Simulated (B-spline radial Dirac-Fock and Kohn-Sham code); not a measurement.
Form factor and incoherent scattering function of At³⁴⁺

System: the At³⁴⁺ ion, [Kr] 4d10 4f5.

Input file task.json (cfg lists n, l and occupation; rrms is the nuclear radius in fm):

```json
{"items": [{
  "Z": 85,
  "q": 34,
  "cfg": [[1, 0, 2], [2, 0, 2], [2, 1, 6], [3, 0, 2], [3, 1, 6], [3, 2, 10], [4, 0, 2], [4, 1, 6], [4, 2, 10], [4, 3, 5]],
  "A": 210,
  "rrms": 5.5391,
  "do": ["scatter"],
  "s": [0.0, 0.05, 0.1, 0.15, 0.2, 0.25, 0.3, 0.35, 0.4, 0.45, 0.5, 0.6, 0.7, 0.8, 0.9, 1.0, 1.1, 1.2, 1.4, 1.6, 1.8, 2.0, 2.5, 3.0, 3.5, 4.0, 5.0, 6.0],
  "pz": [0, 0.1, 0.2, 0.3, 0.4, 0.5, 0.6, 0.8, 1.0, 1.2, 1.4, 1.6, 1.8, 2.0, 2.5, 3.0, 4.0, 5.0, 7.0, 10.0, 15.0, 20.0, 30.0, 40.0, 60.0, 100.0],
  "hv_scatter": [2000, 5000, 8047.8, 10000, 17479.3, 50000, 200000, 500000]
}]}
```

Launch: `python xray_run.py task.json out`

Model: relativistic Hartree-Fock (Dirac-Fock) wave functions, averaged over the configuration. Program: a radial finite-basis atomic code. f₀ is the Fourier transform of the spherical electron density, S the Waller-Hartree incoherent function, and s = sin θ/λ. The electron scattering factor follows from the Mott-Bethe formula f_e = 0.023934 Å⁻¹·(Z − f₀)/s².

```
s (Å⁻¹)      f₀       S  f_e (Å)
      0  51.000   0.000        –
   0.05  50.925   0.056  326.216
    0.1  50.703   0.224   82.087
   0.15  50.335   0.501   36.875
    0.2  49.826   0.880   21.046
   0.25  49.184   1.355   13.715
    0.3  48.417   1.918    9.729
   0.35  47.534   2.558    7.320
    0.4  46.546   3.266    5.752
   0.45  45.465   4.030    4.673
    0.5  44.304   4.839    3.896
    0.6  41.794   6.552    2.872
    0.7  39.122   8.329    2.241
    0.8  36.390  10.110    1.818
    0.9  33.690  11.852    1.516
      1  31.096  13.530    1.290
    1.1  28.668  15.133    1.114
    1.2  26.446  16.658    0.973
    1.4  22.690  19.493    0.761
    1.6  19.835  22.075    0.609
    1.8  17.731  24.432    0.497
      2  16.171  26.573    0.412
    2.5  13.447  30.997    0.274
      3  11.209  34.279    0.196
    3.5   9.174  36.772    0.148
      4   7.523  38.751    0.116
      5   5.544  41.741    0.076
      6   4.627  43.887    0.053
```

f₀ starts at the number of electrons, 51, and has fallen to half at s ≈ 1.25 Å⁻¹. The sum of ⟨r²⟩ over the electrons is 4.053 bohr². For an ion f_e diverges as s goes to zero, because of the net charge.

Values without a named source are computed, but for edge energies of neutral atoms, which are taken from tables.
